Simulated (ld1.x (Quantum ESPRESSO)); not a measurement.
# Pseudopotential generation for rubidium (Rb): ultrasoft, Wu–Cohen, scalar-relativistic.

| Quantity | Value |
| --- | --- |
| Element | rubidium |
| Generator | ld1.x (Quantum ESPRESSO) 7.5 |
| Type | ultrasoft |
| Functional | Wu–Cohen |
| Relativity | scalar-relativistic |
| Frozen core | [Kr] |
| Valence charge | 1 |
| Reference configuration | 5s1 5p0 |
| Partial waves | 5s (bound): rcut 2.65, rcutus 3.45 bohr; 5s channel at 0.65 Ry: rcut 2.65, rcutus 3.45 bohr; 5p (bound, empty): rcut 2.10, rcutus 2.30 bohr; 5p channel at 0.4 Ry: rcut 2.10, rcutus 2.30 bohr; 4d channel at -0.15 Ry: rcut 2.45, rcutus 3.35 bohr; 4d channel at 1.9 Ry: rcut 2.45, rcutus 3.35 bohr |
| Local potential | all-electron potential smoothed inside 2.95 bohr (lloc = -1) |
| Core correction | Bessel-smoothed model core inside 2.30 bohr |
| Augmentation charge | PSQ, radius 1.80 bohr |

Q: Does this generation succeed?

A: No. ld1.x (Quantum ESPRESSO) 7.5 stopped with "chargeps: negative rho": the pseudo-density turned negative during the self-consistent test, most likely because a state had been found with a wrong node count and its wave set to zero before. Before that it printed "Warning: n=1, l=0 expected 0 nodes, found 1".

The calculation behind this lasted 0.56 s of wall time on one thread (processor not recorded).
